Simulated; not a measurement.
Task: These are the eigenvalues of the occupied orbitals of an atom or ion with whole-number occupations (eV). Method: Dirac Kohn-Sham, BLYP, spin-unpolarised, spherical densities, finite nucleus; Fermi nuclear charge, rms radius of each element as measured or else 0.836 A^(1/3) + 0.57 fm; computed with a radial shooting solver on a logarithmic mesh with Libxc functionals.

| orbital | eigenvalue |
|---|---|
| 1s1/2 | -112820.8 |
| 2s1/2 | -21132.05 |
| 2p1/2 | -20396.84 |
| 2p3/2 | -16770.76 |
| 3s1/2 | -5448.308 |
| 3p1/2 | -5109.585 |
| 3p3/2 | -4276.555 |
| 3d3/2 | -3730.248 |
| 3d5/2 | -3560.188 |
| 4s1/2 | -1510.387 |
| 4p1/2 | -1357.435 |
| 4p3/2 | -1141.195 |
| 4d3/2 | -894.8527 |
| 4d5/2 | -854.9134 |
| 4f5/2 | -531.5385 |
| 4f7/2 | -521.2183 |
| 5s1/2 | -467.7807 |
| 5p1/2 | -408.3767 |
| 5p3/2 | -356.7479 |
| 5d3/2 | -268.0910 |
| 5d5/2 | -260.0688 |
| 6s1/2 | -199.4371 |

Which element is it, and in what charge state? The configuration may be excited. Open shells, if any, fill j = l - 1/2 first.

Result: Z = 91, protactinium, charge +12: Pa12+ in [Xe] 4f14 5d10 6s1. The list shows which subshells hold electrons but not how many an open one holds; the 1s level, -4146.1 hartree, gives Z - s = 91.1 by -(Z - s)^2/2, which with screening and relativity narrows Z to a few neighbours, and the depths of the outer levels then fix element, charge and occupations together.

Run time: the run behind this took 0.17 s of wall time on one thread (processor not recorded).
